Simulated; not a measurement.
Fr, configuration [Rn] 6d1 (not the ground configuration). Calculated with a radial shooting solver on a logarithmic mesh with Libxc functionals: Dirac Kohn-Sham, PBE, spin-unpolarised, spherical densities, finite nucleus; open shells fill j = l - 1/2 first; Fermi nuclear charge, rms radius 5.6951 fm.

Unscreened Slater integrals over Kohn-Sham orbitals (hartree). Large and small components are both included. Empty in this configuration: 6d5/2.

| integral | value |
|---|---|
| F0(6d3/2,6d3/2) | 0.13406 |
| F2(6d3/2,6d3/2) | 0.059986 |
| F0(6d3/2,6p3/2) | 0.18619 |
| F2(6d3/2,6p3/2) | 0.058724 |
| G1(6d3/2,6p3/2) | 0.053587 |
| G3(6d3/2,6p3/2) | 0.032379 |
| F0(6d3/2,6p1/2) | 0.18878 |
| G1(6d3/2,6p1/2) | 0.039410 |
| F0(6d3/2,6s1/2) | 0.19096 |
| G2(6d3/2,6s1/2) | 0.019259 |
| F0(6d3/2,6d5/2) | 0.12750 |
| F2(6d3/2,6d5/2) | 0.056866 |
| G2(6d3/2,6d5/2) | 0.056741 |
| G4(6d3/2,6d5/2) | 0.034986 |
| F0(6p3/2,6p3/2) | 0.38414 |
| F2(6p3/2,6p3/2) | 0.20771 |
| F0(6p3/2,6p1/2) | 0.40802 |
| G2(6p3/2,6p1/2) | 0.21134 |
| F0(6p3/2,6s1/2) | 0.43096 |
| G1(6p3/2,6s1/2) | 0.25147 |
| F0(6p3/2,6d5/2) | 0.17055 |
| F2(6p3/2,6d5/2) | 0.048604 |
| G1(6p3/2,6d5/2) | 0.040956 |
| G3(6p3/2,6d5/2) | 0.024790 |
| F0(6p1/2,6p1/2) | 0.43863 |
| F0(6p1/2,6s1/2) | 0.46922 |
| G1(6p1/2,6s1/2) | 0.31620 |
| F0(6p1/2,6d5/2) | 0.17248 |
| G3(6p1/2,6d5/2) | 0.018049 |
| F0(6s1/2,6s1/2) | 0.50898 |
| F0(6s1/2,6d5/2) | 0.17409 |
| G2(6s1/2,6d5/2) | 0.013615 |
| F0(6d5/2,6d5/2) | 0.12180 |
| F2(6d5/2,6d5/2) | 0.054616 |
| F4(6d5/2,6d5/2) | 0.033690 |

The run behind this took 0.2 s (wall time) on one thread (processor not recorded).
